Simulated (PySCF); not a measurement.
# A survey of ¹⁷O NMR shifts

Computed data (PySCF): shielding tensors at PBE0/pcSseg-1 (GIAO), GFN2-xTB geometry. Fast rotation and ring inversion assumed for equivalent nuclei, no relativistic terms, no solvent, single conformer.

Shieldings were converted by a linear fit to measured shifts: ¹⁷O (scatter 10.7 ppm rms, 12.2 ppm with the 3 outliers that the fit left out vs liquid water, solution or neat liquid). A few per cent of atoms miss by over 2 rms, more outside the fitted compound classes.

(1) Give the ¹⁷O shifts of `O=C1CCCCN1`, `FC[C@@H]1O[C@H](CF)C=C[SiH2]1`, `CC(=O)c1cc(Cl)nnn1`, `C[C@@H]1[C@@H](C(=O)F)C[C@@H]1C(F)(F)F`.

(2) Order these by ¹⁷O shift, lowest first.
A. O=C(F)C1(C(F)(F)F)CCCC1
B. CC(=O)N=C(C)C
C. CC[Si@H](O)S
D. C/C=C(\C)C(N)=O
E. CN(C)/C=C/C=O
F. N#Cc1nnncc1C=O

Results:

(1) 
```csv
compound,environment,δ (ppm)
O=C1CCCCN1,amide-type carbonyl oxygen,351.0
FC[C@@H]1O[C@H](CF)C=C[SiH2]1,ether oxygen,-1.4
CC(=O)c1cc(Cl)nnn1,ketone oxygen,581.6
C[C@@H]1[C@@H](C(=O)F)C[C@@H]1C(F)(F)F,carbonyl oxygen,362.5
```

(2) C (-14.1 ppm, oxygen bonded to Si, H), D (337.3 ppm, amide-type carbonyl oxygen), A (378.0 ppm, carbonyl oxygen), B (428.7 ppm, amide-type carbonyl oxygen), E (470.0 ppm, aldehyde oxygen), F (646.8 ppm, aldehyde oxygen).

In solution the two oxygens of a carboxylic acid give one averaged line by proton exchange, and hydrogen bonding shields acid and N–H amide carbonyl oxygens by tens of ppm; neither is in these numbers.

Cost: 10 timed runs behind this (PBE0/pcSseg-1 NMR shielding; inputs of 12 to 20 atoms) took 17 s to 2.3 min of wall time each (median 25 s), on one thread of various AMD EPYC and Arm Neoverse processors (where recorded). Some hosts were shared with other jobs, which can slow a run.
